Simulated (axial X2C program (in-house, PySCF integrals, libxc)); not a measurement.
KAt⁺: from the spin-free to the two-component result

Calculated with an in-house relativistic program for diatomic molecules. Spin-free means the one-electron spin-free X2C Hamiltonian; two-component (2c) means X2C with spin–orbit coupling and atomic mean-field two-electron Coulomb and Gaunt terms, so the difference of the two also holds small scalar two-electron terms. Basis: At dyall-cv3z [12s14p10d5f1g], K dyall-cv3z [11s12p6d3f] (cores contracted in-house); Gaussian nuclei, density fitting, unrestricted open shells. Masses: At 209.987 u, K 38.964 u.

Spin-free state: M_S = 1/2, Λ = 1 (beyond evenly filled blocks: π+α, π+β, π-α); fragments At + K+.

```
  level  Re (Å)  ωe (cm⁻¹)  De (eV)  μ (D)
   PBE0   3.615       81.6    0.288  12.35
     HF   3.778       69.8    0.136  13.38
    MP2   3.624       82.2    0.294    n/a
   CCSD   3.651       80.1    0.300    n/a
CCSD(T)   3.639       81.3    0.291    n/a
 r2SCAN   3.635       80.1    0.115  12.50
```

Correlated methods: 15 electrons correlated (number of frozen shells: At 5 s, 4 p, 3 d, 1 f; K 2 s, 1 p), 273 virtual spin orbitals or spinors in MP2, 90 natural virtuals in coupled cluster.

Dipoles are positive if K is the positive end and refer to the centre of mass.

(1) Within this multiplet, which Ω should lie lowest by the rule for regular and inverted multiplets?

Two-component determinant lowest at the distance of the search:

Ω = 3/2 (⟨Sz⟩ = 0.50, ⟨Lz⟩ = 1.00 at HF); fragments At + K+.

```
  level  Re (Å)  ωe (cm⁻¹)  De (eV)  μ (D)
   PBE0   3.637       80.8    0.342  12.31
     HF   3.800       69.3    0.167  13.37
    MP2   3.644       81.4    0.328    n/a
   CCSD   3.670       79.6    0.327    n/a
CCSD(T)   3.659       80.7    0.315    n/a
 r2SCAN   3.657       79.3    0.326  12.47
```

(2) From the two tables, how do the constants change at the CCSD(T) level (2c against spin-free)?

The state is one determinant whose occupation by symmetry is held fixed; it was picked as the lowest of a PBE0 search that is not exhaustive. De is counted from the lowest determinant-based energies of the atoms at the same level, without counterpoise correction. Density functionals use the spin component along the axis (collinear). CCSD and (T) use frozen natural virtuals with an MP2 correction for the truncation; (T) itself is uncorrected, so its De runs slightly low. Other states lie close and PBE0, whose exact exchange favours high spin, may order them wrongly; the determinant shown need not be the ground state. The nearest other spin-free determinant of the search, M_S = 1/2, Λ = 0, lies 0.33 eV up at the distance of the search. Without a current term, density functionals place determinants with orbital angular momentum somewhat too high. The atomic limit has a lower orbital projection than the molecule and lies lower at mean-field level, so De may be about a tenth of an eV too small. With the outer-core shells frozen, correlated bond lengths of heavy atoms tend to come out a few hundredths of an ångström too long.

Results:

(1) The open π shell holds three electrons, one hole, so the multiplet is inverted: Ω = Λ + 1/2 = 3/2. The PBE0 2c search agrees.

(2) At the CCSD(T) level Re goes up by 0.020 Å and ωe drops by 0.6 cm⁻¹; De changes by 0.024 eV.

Cost: 10 timed runs behind this (inputs of 2 atoms) took 5.8 to 49 s of wall time each (median 10 s), on one thread of Arm Neoverse V1. The hosts were shared with other jobs.
